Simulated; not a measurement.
Reactions of C$_{4}$H$_{10}$Cl$_{3}$NSn (`CC(C)(C)[NH][Sn]([Cl])([Cl])[Cl]`).

Gas-phase electronic energies from the program, PBE0-D4/def2-TZVP geometries. CCSD(T)/CBS is the MP2 limit (def2-TZVPP, def2-QZVPP) plus CCSD(T) − MP2 in def2-TZVPP, frozen cores. This one scheme is used for every species, atoms too. Functionals use def2-TZVPP. Open shells (•) are unrestricted, without spin–orbit coupling. Spin–orbit coupling would lower the free atoms: a little for C, Cl; strongly for Sn. def2 core potentials past Kr. Bonds to Br, In, Sn are less sure, by a few kJ/mol each and by 10 to 20 or more in all where they break to atoms, as the def2 sets lack core-valence functions. Scalar relativity is left out up to krypton. One conformer a species, not always the lowest.

```
                                                                                                           reaction  CCSD(T)/CBS(def2) (kJ/mol)
`CC(C)(C)[NH][Sn]([Cl])([Cl])[Cl]` + `[NH2][In]([F])[F]` → `CC(C)(C)[NH][In]([F])[F]` + `[NH2][Sn]([Cl])([Cl])[Cl]`                           4
                                       `CC(C)(C)[NH][Sn]([Cl])([Cl])[Cl]` → `[NH2][Sn]([Cl])([Cl])[Cl]` + `C=C(C)C`                          86
                                      `CC(C)(C)[NH][Sn]([Cl])([Cl])[Cl]` + H₂ → `[Cl][SnH]([Cl])[Cl]` + `CC(C)(C)N`                           ?
                             `CC(C)(C)[NH][Sn]([Cl])([Cl])[Cl]` + `C#N` → `N#[C][Sn]([Cl])([Cl])[Cl]` + `CC(C)(C)N`                           ?
                                               `CC(C)(C)[NH][Sn]([Cl])([Cl])[Cl]` → 4 C• + 3 Cl• + 10 H• + N• + Sn•                        6997
           `CC(C)(C)[NH][Sn]([Cl])([Cl])[Cl]` + `O[Si](O)(O)O` → `O[Si](O)(O)[O][Sn]([Cl])([Cl])[Cl]` + `CC(C)(C)N`                         -21
                               `CC(C)(C)[NH][Sn]([Cl])([Cl])[Cl]` + NH₃ → `[NH2][Sn]([Cl])([Cl])[Cl]` + `CC(C)(C)N`                          15
                                 `CC(C)(C)[NH][Sn]([Cl])([Cl])[Cl]` + H–F → `[F][Sn]([Cl])([Cl])[Cl]` + `CC(C)(C)N`                           ?
                                `CC(C)(C)[NH][Sn]([Cl])([Cl])[Cl]` + HBr → `[Cl][Sn]([Cl])([Cl])[Br]` + `CC(C)(C)N`                         -74
              `CC(C)(C)[NH][Sn]([Cl])([Cl])[Cl]` + `[OH][AlH2]` → `CC(C)(C)[O][AlH2]` + `[NH2][Sn]([Cl])([Cl])[Cl]`                          22
```

**Question.** Fill in the missing values. (An estimate is asked.)

**Answer.** The calculation gave: `CC(C)(C)[NH][Sn]([Cl])([Cl])[Cl]` + H₂ → `[Cl][SnH]([Cl])[Cl]` + `CC(C)(C)N`: +2.4 kJ/mol; `CC(C)(C)[NH][Sn]([Cl])([Cl])[Cl]` + `C#N` → `N#[C][Sn]([Cl])([Cl])[Cl]` + `CC(C)(C)N`: +21.2 kJ/mol; `CC(C)(C)[NH][Sn]([Cl])([Cl])[Cl]` + H–F → `[F][Sn]([Cl])([Cl])[Cl]` + `CC(C)(C)N`: -17.6 kJ/mol.

Largest T1 diagnostic: 0.016, for `[NH2][In]([F])[F]`.

Wall-clock times of runs on species here (2 to 19 atoms): PBE0-D4/def2-TZVPP single point (19 runs), 0.05 to 11 s each on 2 to 6 threads, plus one NVIDIA H100 GPU for 4 of the runs; MP2/def2-QZVPP single point (11 runs), 6.5 to 42 s each on 2 to 6 threads, plus one NVIDIA H100 GPU for 5 of the runs; PBE0-D4/def2-TZVP relaxation (19 runs), 0.15 s to 2.8 min each on 2 to 6 threads, plus one NVIDIA H100 GPU for 4 of the runs; PBE0-D4/def2-TZVP vibrational analysis (16 runs), 0.15 s to 8.9 min each on 2 to 5 threads, plus one NVIDIA H100 GPU for one of the runs. They ran on various AMD EPYC and Arm Neoverse processors (where recorded). Some hosts and some GPUs were shared, so the times are rough. The program was a development build.
